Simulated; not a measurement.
Reactions of `O[SiH2]O[SiH2]F`.

Computed with an electronic-structure code on PBE0-D4/def2-TZVP structures; ΔE is electronic, products minus reactants. CBS: MP2 limit from def2 TZ/QZ plus the TZ coupled-cluster correction, frozen cores. This one scheme is used for every species. DFT in def2-TZVPP. def2 core potentials past Kr. For I, Te outer-core shells are correlated without core-valence functions, which leaves a few kJ/mol of doubt a bond. One conformer a species, not always the lowest.

```
                                                           reaction  B2PLYP (kJ/mol)  CCSD(T)/CBS(def2) (kJ/mol)
        `O[SiH2]O[SiH2]F` + `C#CNC` → `C#CN(C)[SiH2]F` + `O[SiH2]O`               59                          56
                      `O[SiH2]O[SiH2]F` + H₂ → silanol + `O[SiH2]F`              108                         112
  `O[SiH2]O[SiH2]F` + `CO[SiH2]S` → `CO[SiH2]S[SiH2]O` + `O[SiH2]F`               47                          39
    `O[SiH2]O[SiH2]F` + `O[SiH2]F` → `F[SiH2]O[SiH2]F` + `O[SiH2]O`                0                           0
                `O[SiH2]O[SiH2]F` + `PS` → `O[SiH2]PS` + `O[SiH2]F`              110                         104
`O[SiH2]O[SiH2]F` + `C=C[SiH2]O` → `C=C[SiH2]O[SiH2]F` + `O[SiH2]O`               -4                          -4
             `O[SiH2]O[SiH2]F` + H₂Te → `F[SiH2][TeH]` + `O[SiH2]O`               72                          67
`O[SiH2]O[SiH2]F` + `F[SiH](F)S` → `F[SiH2]S[SiH](F)F` + `O[SiH2]O`               64                          59
                   `O[SiH2]O[SiH2]F` + HI → `F[SiH2]I` + `O[SiH2]O`               46                          41
              `O[SiH2]O[SiH2]F` + `OCO` → `OCO[SiH2]O` + `O[SiH2]F`               18                          18
```

Largest T1 diagnostic: 0.013, for `O[SiH2]PS`.

Wall times of runs on species here (2 to 14 atoms): PBE0-D4/def2-TZVPP single point (22 runs), 0.05 to 5.5 s each on 2 to 4 threads, plus one NVIDIA H100 GPU for 2 of the runs; PBE0-D4/def2-TZVP vibrational analysis (18 runs), 0.15 s to 4 min each on 2 to 4 threads, plus one NVIDIA H100 GPU for 2 of the runs. They ran on various AMD EPYC, Arm Neoverse and Intel Xeon processors (where recorded). Some hosts and some GPUs were shared with other jobs. The program was a development build.
